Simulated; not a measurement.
Reaction (redistribution): `C[Se]BCl` + `CS[SiH2][GeH3]` → `CS[SiH2]BCl` + `C[Se][GeH3]`

Computed with an electronic-structure code on PBE0-D4/def2-TZVP structures; ΔE is electronic, products minus reactants. CBS: MP2 limit from def2 TZ/QZ plus the TZ coupled-cluster correction, frozen cores. Functionals use def2-TZVPP. For Ge, Se outer-core shells are correlated without core-valence functions, which leaves a few kJ/mol of doubt a bond. Scalar relativity is left out up to krypton. One conformer a species, not always the lowest.

```
 level  ΔE (eV)
r2SCAN     0.72
  PBE0     0.70
```

(1) What does CCSD(T)/CBS give? (Estimate.)

Largest T1 diagnostic among the species: 0.012.

Answers

(1) Computed: +0.67 eV. The listed levels differ from it by 0.05, 0.03 eV.

From PBE to PBE0 (25 % exact exchange), in def2-TZVPP and without D4, ΔE moves by −0.04 eV. In def2-TZVPP, CCSD(T) changes the Hartree–Fock value by +0.20 eV (the triples alone add +0.03 eV) and MP2 changes it by +0.24 eV.

CCSD(T)/CBS has its own doubt, a few kJ/mol and more with outer-core shells, so smaller differences from it don't rank the levels.

Wall-clock times of runs on species here (8 to 12 atoms): PBE0-D4/def2-TZVPP single point (4 runs), 2.3 to 4.1 s each; PBE0-D4/def2-TZVP vibrational analysis (3 runs), 91 s to 1.9 min each. They ran on 4 threads of Arm Neoverse V1 or Intel Xeon 6975P-C. The hosts were shared, and the program was a development build.
